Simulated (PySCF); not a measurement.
Computed spin Hamiltonian

Compound: C4H8FOS (doublet state).
Structure used (GFN2-xTB), in Å, numbered top down from 1:
```xyz
15
C4H8FOS angstrom
C     -1.791   -0.566   -1.292
C     -1.006   -0.874   -0.011
F     -1.171   -2.213    0.299
C      0.434   -0.569   -0.126
S      0.931    1.100   -0.225
C      2.115    1.074    1.220
O     -0.213    1.910    0.198
H     -2.828   -0.860   -1.158
H     -1.368   -1.118   -2.128
H     -1.738    0.500   -1.489
H     -1.445   -0.304    0.822
H      1.090   -1.301   -0.563
H      2.530    2.072    1.314
H      2.891    0.351    1.003
H      1.564    0.805    2.113
```

The hyperfine couplings belong to this conformer and change with its torsions.

Identity: `F[C@@H]([CH][S@](C)=O)C` [radical].

Theory: UKS B3LYP, pcH-1 on C F H O S, non-relativistic, mean-field spin-orbit, GIAO (PySCF). Geometry: GFN2-xTB, one conformer, isolated molecule. The geometry wasn't refined by DFT: couplings that depend on bond lengths, twists or pyramidal angles can differ widely from those at the functional's own minimum. No stability test was run, so a lower SCF solution isn't excluded.

- g1, g2, g3: 2.00120, 2.00233, 2.00381
- g_iso: 2.00244
- Form of g: rhombic: the two nearest values differ by 43 % of g3 − g1
- ⟨S²⟩: 0.7555 (exact 0.7500)
- HOMO–LUMO gap, α and β orbitals: 6.47, 3.99 eV
- Total energy: -730.41248 Eh

Hyperfine couplings atom by atom, in mT; T1 to T3 are the principal values of the dipolar part; ρ(0) is the spin density at the nucleus (MHz turned into mT with g_iso):

```json
{"atom": "C1", "isotope": "13C", "a_iso": "2.07", "of which spin–orbit": "0.00", "T1": "-0.19", "T2": "-0.18", "T3": "0.37", "Mulliken spin population": "0.04", "ρ(0) (bohr⁻³)": "0.0516"}
{"atom": "C2", "isotope": "13C", "a_iso": "-1.07", "of which spin–orbit": "0.00", "T1": "-0.09", "T2": "-0.03", "T3": "0.12", "Mulliken spin population": "-0.06", "ρ(0) (bohr⁻³)": "-0.0266"}
{"atom": "F3", "isotope": "19F", "a_iso": "0.96", "of which spin–orbit": "0.00", "T1": "-0.66", "T2": "-0.55", "T3": "1.22", "Mulliken spin population": "0.00", "ρ(0) (bohr⁻³)": "0.0063"}
{"atom": "C4", "isotope": "13C", "a_iso": "3.84", "of which spin–orbit": "0.00", "T1": "-2.60", "T2": "-2.57", "T3": "5.17", "Mulliken spin population": "0.90", "ρ(0) (bohr⁻³)": "0.0958"}
{"atom": "S5", "isotope": "33S", "a_iso": "1.05", "of which spin–orbit": "0.00", "T1": "-0.35", "T2": "-0.13", "T3": "0.48", "Mulliken spin population": "0.02", "ρ(0) (bohr⁻³)": "0.0862"}
{"atom": "C6", "isotope": "13C", "a_iso": "3.40", "of which spin–orbit": "0.00", "T1": "-0.30", "T2": "-0.28", "T3": "0.57", "Mulliken spin population": "0.07", "ρ(0) (bohr⁻³)": "0.0849"}
{"atom": "O7", "isotope": "17O", "a_iso": "-0.03", "of which spin–orbit": "0.00", "T1": "-0.37", "T2": "0.09", "T3": "0.29", "Mulliken spin population": "0.01", "ρ(0) (bohr⁻³)": "0.0013"}
{"atom": "H8", "isotope": "1H", "a_iso": "0.67", "of which spin–orbit": "0.00", "T1": "-0.11", "T2": "-0.05", "T3": "0.16", "Mulliken spin population": "0.01", "ρ(0) (bohr⁻³)": "0.0042"}
{"atom": "H9", "isotope": "1H", "a_iso": "-0.13", "of which spin–orbit": "0.00", "T1": "-0.17", "T2": "-0.06", "T3": "0.24", "Mulliken spin population": "0.00", "ρ(0) (bohr⁻³)": "-0.0008"}
{"atom": "H10", "isotope": "1H", "a_iso": "-0.06", "of which spin–orbit": "0.00", "T1": "-0.16", "T2": "-0.07", "T3": "0.23", "Mulliken spin population": "0.00", "ρ(0) (bohr⁻³)": "-0.0004"}
{"atom": "H11", "isotope": "1H", "a_iso": "2.25", "of which spin–orbit": "0.00", "T1": "-0.19", "T2": "-0.15", "T3": "0.34", "Mulliken spin population": "0.02", "ρ(0) (bohr⁻³)": "0.0141"}
{"atom": "H12", "isotope": "1H", "a_iso": "-1.54", "of which spin–orbit": "0.00", "T1": "-1.21", "T2": "-0.05", "T3": "1.26", "Mulliken spin population": "-0.03", "ρ(0) (bohr⁻³)": "-0.0096"}
{"atom": "H13", "isotope": "1H", "a_iso": "0.35", "of which spin–orbit": "0.00", "T1": "-0.17", "T2": "-0.06", "T3": "0.23", "Mulliken spin population": "0.01", "ρ(0) (bohr⁻³)": "0.0022"}
{"atom": "H14", "isotope": "1H", "a_iso": "-0.18", "of which spin–orbit": "0.00", "T1": "-0.20", "T2": "-0.07", "T3": "0.27", "Mulliken spin population": "0.00", "ρ(0) (bohr⁻³)": "-0.0011"}
{"atom": "H15", "isotope": "1H", "a_iso": "-0.18", "of which spin–orbit": "0.00", "T1": "-0.22", "T2": "-0.03", "T3": "0.25", "Mulliken spin population": "0.00", "ρ(0) (bohr⁻³)": "-0.0011"}
```

The Mulliken spin populations are largest on C4 (+0.90), C6 (+0.07) and C2 (-0.06). C4 is the only atom above +0.15. The angles at C4 add up to 354.8°, so it is nearly planar; its axial dipolar tensor and the negative coupling of its proton fit spin in a p orbital normal to that plane.

Under fast tumbling the dipolar parts average out, and these isotropic splittings remain: 1 × 1H (H11, I = 1/2, 2 lines) with 2.25 mT, 1 × 1H (H12, I = 1/2, 2 lines) with 1.54 mT, 1 × 19F (F3, I = 1/2, 2 lines) with 0.96 mT and 3 × 1H (H8/H9/H10, I = 1/2, 4 lines) with 0.16 mT.

Nuclei that the bonding pattern makes equivalent are averaged, as if the motion that swaps them (rotation, inversion, ring flip) were fast. The three 1H nuclei of mean +4.4 MHz run from -3.7 to 18.7 MHz in the frozen geometry.

The 33S coupling of S5 (29.5 MHz) shows only in satellite lines or after enrichment, since that isotope makes up about 0.76 % of natural sulfur.

The 13C coupling of C4 (107.8 MHz) shows only in satellite lines or after enrichment, since that isotope makes up about 1.07 % of natural carbon.

The spin density at the nucleus, in bohr⁻³, is negative for C2 (-0.0266) and H12 (-0.0096), for instance. A restricted open-shell determinant has no negative spin density anywhere; here it arises because α and β orbitals differ (spin polarisation).

The PySCF run behind this (15 atoms in its input) took 2.7 min on one thread of Intel Xeon at 2.5 GHz, with a peak memory of 0.97 GiB. The host was shared, so the time is rough.
